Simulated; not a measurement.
Results of a calculation; reference values are marked as such.
Bh I, configuration [Rn] 5f14 6d5 7s2. Code: a radial shooting solver on a logarithmic mesh with Libxc functionals. Model: Dirac Kohn-Sham, SOGGA, spin-unpolarised, spherical densities, point nucleus; open shells fill j = l - 1/2 first.

Unscreened Slater integrals over Kohn-Sham orbitals (hartree). Large and small components are both included. Empty in this configuration: 7p1/2.

integral             value
F0(6d5/2,6d5/2)    0.38841
F2(6d5/2,6d5/2)    0.19679
F4(6d5/2,6d5/2)    0.12811
F0(6d5/2,6d3/2)    0.40704
F2(6d5/2,6d3/2)    0.20649
G2(6d5/2,6d3/2)    0.20540
G4(6d5/2,6d3/2)    0.13423
F0(6d5/2,7s1/2)    0.33961
G2(6d5/2,7s1/2)    0.13854
F0(6d5/2,5f7/2)    0.50532
F2(6d5/2,5f7/2)    0.13297
F4(6d5/2,5f7/2)   0.063705
G1(6d5/2,5f7/2)   0.049876
G3(6d5/2,5f7/2)   0.041731
G5(6d5/2,5f7/2)   0.032721
F0(6d5/2,7p1/2)    0.27482
G3(6d5/2,7p1/2)   0.068156
F0(6d3/2,6d3/2)    0.42850
F2(6d3/2,6d3/2)    0.21982
F0(6d3/2,7s1/2)    0.35070
G2(6d3/2,7s1/2)    0.12749
F0(6d3/2,5f7/2)    0.54885
F2(6d3/2,5f7/2)    0.15843
G3(6d3/2,5f7/2)   0.054434
G5(6d3/2,5f7/2)   0.042327
F0(6d3/2,7p1/2)    0.28055
G1(6d3/2,7p1/2)   0.087800
F0(7s1/2,7s1/2)    0.31206
F0(7s1/2,5f7/2)    0.40069
G3(7s1/2,5f7/2)   0.016497
F0(7s1/2,7p1/2)    0.26158
G1(7s1/2,7p1/2)    0.16115
F0(5f7/2,5f7/2)     1.0716
F2(5f7/2,5f7/2)    0.53995
F4(5f7/2,5f7/2)    0.35695
F6(5f7/2,5f7/2)    0.26399
F0(5f7/2,7p1/2)    0.30431
G4(5f7/2,7p1/2)  0.0078299
F0(7p1/2,7p1/2)    0.23028

The run behind this took 0.35 s of wall time on one thread of Arm Neoverse N1. The host was shared with other jobs.
